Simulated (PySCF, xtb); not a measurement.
Al2(mu-F)2(F)4 (Al₂F₆), SMILES [F][Al]([F])[F].[F][Al]([F])[F] (of the two monomers; the molecule is their bridged dimer), neutral, multiplicity 1.

GFN2-xTB in xtb at its own geometry gives an orbital gap of 8.52 eV and a dipole moment of 0.00 D.

Geometry optimised at B3LYP-D3(BJ)/def2-SVP. The isomer is the one that the SMILES or the coordinates give; other isomers of the formula were not compared.

Q: What does PBE/def2-TZVP in PySCF give? (The exact figures need the calculation; the answer reports its results.)

A: gap 7.58 eV (levels -9.86 and -2.28 eV), dipole 0.00 D.
